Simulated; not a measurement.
C4+, configuration [He]. Calculated with a radial shooting solver on a logarithmic mesh with Libxc functionals: Dirac Kohn-Sham, LDA (Slater exchange, Perdew-Zunger correlation), spin-unpolarised, spherical densities, finite nucleus; Fermi nuclear charge, rms radius 2.4702 fm.

Normalised radial functions P(r) = r R(r) (large component), r in bohr:

r	2s1/2	2p1/2
0.02239	0.1651	0.0053
0.02735	0.1955	0.0078
0.03314	0.2285	0.0112
0.04047	0.2665	0.0164
0.04904	0.3059	0.0234
0.0599	0.3485	0.0338
0.07316	0.3905	0.0485
0.08864	0.4269	0.0681
0.1083	0.4560	0.0961
0.1312	0.4694	0.1323
0.1602	0.4605	0.1823
0.1957	0.4193	0.2472
0.2371	0.3413	0.3253
0.2896	0.2134	0.4238
0.3509	0.0439	0.5326
0.4286	-0.1750	0.6550
0.5236	-0.4194	0.7747
0.6344	-0.6490	0.8708
0.7748	-0.8429	0.9304
0.9388	-0.9469	0.9298
1.147	-0.9415	0.8573
1.401	-0.8200	0.7160
1.697	-0.6262	0.5382
2.073	-0.4016	0.3469
2.511	-0.2180	0.1928
3.068	-0.0918	0.0848
3.747	-0.0292	0.0287

2s1/2 (empty): eigenvalue -68.481 eV, 1 radial node at r = 0.366 bohr, <r> = 1.21 bohr, 90 % of the charge inside 1.87 bohr. 2p1/2 (empty): eigenvalue -62.199 eV, 0 radial nodes, <r> = 1.09 bohr, 90 % of the charge inside 1.76 bohr.

The calculation behind this took 0.02 s of wall time on one thread (processor not recorded).
